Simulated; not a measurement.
Reactions of C2H7GaO2 (`C[O][GaH][O]C`).

Gas-phase electronic energies from the program, PBE0-D4/def2-TZVP geometries. CCSD(T)/CBS adds triple-zeta CCSD(T) − MP2 to the extrapolated MP2 energy (def2 sets, frozen cores). This one scheme is used for every species, atoms too. DFT in def2-TZVPP. No spin–orbit coupling; open shells (•) take unrestricted orbitals. def2 core potentials past Kr. For Ga, Mo outer-core shells are correlated without core-valence functions, so the limit isn't a true one: a few kJ/mol of doubt a bond, and 10 to 20 or more in all where bonds break to atoms. Scalar relativity is left out up to krypton. Each species was taken in one conformer, which may not be the lowest.

| reaction | CCSD(T)/CBS(def2) (kcal/mol) |
| --- | --- |
| `C[O][GaH][O]C` + `[SiH3]`• → `C[O][Ga][O]C`• + SiH₄ | -9.2 |
| `C[O][GaH][O]C` + `F[C](F)F`• → `C[O][Ga][O]C`• + `FC(F)F` | ? |
| `C[O][GaH][O]C` + `O[SiH2][AlH2]` → `CO[SiH2][AlH2]` + `C[O][GaH][OH]` | ? |
| `C[O][GaH][O]C` + `COCN` → `CNCOC` + `C[O][GaH][OH]` | -8.0 |
| `C[O][GaH][O]C` + H• → `C[O][Ga][O]C`• + H₂ | -22.0 |
| `C[O][GaH][O]C` + `CCCOC` → `C[O][GaH][CH3]` + `COCCOC` | 23.3 |
| `C[O][GaH][O]C` → `C[O][Ga][O]C`• + H• | ? |
| `C[O][GaH][O]C` + `[NH]=[Mo](=[NH])([NH2])[OH]` → `C[O][Mo](=[NH])(=[NH])[NH2]` + `C[O][GaH][OH]` | -3.0 |
| `C[O][GaH][O]C` + `CB(O)O` → `COB(C)O` + `C[O][GaH][OH]` | -4.4 |

Question: Fill in the missing values. (Estimate.)

Answer: Computed: `C[O][GaH][O]C` + `F[C](F)F`• → `C[O][Ga][O]C`• + `FC(F)F`: -26.4 kcal/mol; `C[O][GaH][O]C` + `O[SiH2][AlH2]` → `CO[SiH2][AlH2]` + `C[O][GaH][OH]`: -2.1 kcal/mol; `C[O][GaH][O]C` → `C[O][Ga][O]C`• + H•: +88.1 kcal/mol.

Largest T1 diagnostic: 0.022, for `[NH]=[Mo](=[NH])([NH2])[OH]`.

Wall-clock times of runs on species here (2 to 16 atoms): PBE0-D4/def2-TZVPP single point (19 runs), 0.05 to 11 s each on 2 to 4 threads, plus one NVIDIA H100 GPU for 2 of the runs; PBE0-D4/def2-TZVP vibrational analysis (17 runs), 0.15 s to 3.6 min each on 2 to 4 threads, plus one NVIDIA H100 GPU for 3 of the runs. They ran on various AMD EPYC and Arm Neoverse processors (where recorded). Some hosts and some GPUs were shared, so the times are rough. The program was a development build.
